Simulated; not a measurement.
Input:
A basis named .json is the Basis Set Exchange file of that set.

Input:
```yaml
crystal:
  periodic: [false, false, false]
  atoms:
    - {symbol: F, position_ang: [0.53220193, 0.61564674, -0.07009052]}
    - {symbol: H, position_ang: [0.09619833, 0.17871984, -0.90952633]}
    - {symbol: H, position_ang: [0.26272477, 0.23647941, 0.86225648]}
    - {symbol: F, position_ang: [-0.09754500, -0.26290312, 2.00853203]}
    - {symbol: H, position_ang: [0.23644486, 0.05854649, 2.82773869]}
    - {symbol: F, position_ang: [-0.46809945, -0.39142964, -1.93403716]}
    - {symbol: H, position_ang: [-0.29438533, -0.12557155, -2.82010798]}
basis:
  gaussian:
    orbitals: aug-cc-pVTZ
    fitting: {mean_field: def2-universal-jkfit, correlation: aug-cc-pVTZ-RIFIT.json}
magnetization: {spin_polarized: true, initial_magnetization: 1}
correlation: {method: mp2, electrons: outside_noble_gas}
```

Task: Which total energy does the run end on?

Result: -301.44086 Eh (RI-MP2/aug-cc-pVTZ). The basis has 230 functions.

This state (charge 0, doublet) is run at the relaxed geometry of the species with charge 1 and multiplicity 1.
